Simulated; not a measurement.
The same substitution along the group F, Cl, Br, I.

Gas-phase electronic energies from the program, PBE0-D4/def2-TZVP geometries. CCSD(T)/CBS adds triple-zeta CCSD(T) − MP2 to the extrapolated MP2 energy (def2 sets, frozen cores). This one scheme is used for every species. Elements past krypton have def2 core potentials. For Br, I outer-core shells are correlated without core-valence functions, which leaves a few kJ/mol of doubt a bond. Scalar relativity is left out up to krypton. Each species was taken in one conformer, which may not be the lowest.

```tsv
reaction	CCSD(T)/CBS(def2) (kJ/mol)
`FCC[SiH3]` + silanol → `[SiH3]CO[SiH3]` + fluoromethane	78
`[SiH3]CCCl` + silanol → `[SiH3]CO[SiH3]` + `CCl`	73
`[SiH3]CCBr` + silanol → `[SiH3]CO[SiH3]` + `CBr`	?
`[SiH3]CCI` + silanol → `[SiH3]CO[SiH3]` + `CI`	71
```

Question: Fill in the missing values. (Estimate.)

Answer: The calculation gave: `[SiH3]CCBr` + silanol → `[SiH3]CO[SiH3]` + `CBr`: +73.1 kJ/mol.

Largest T1 diagnostic: 0.011, for `[SiH3]CO[SiH3]`.

Wall times of runs on species here: PBE0-D4/def2-TZVP vibrational analysis (10 runs), 7.5 s to 3.3 min each. They ran on 2 to 4 threads of various Arm Neoverse and Intel Xeon processors (where recorded). Some shared hosts; development build.
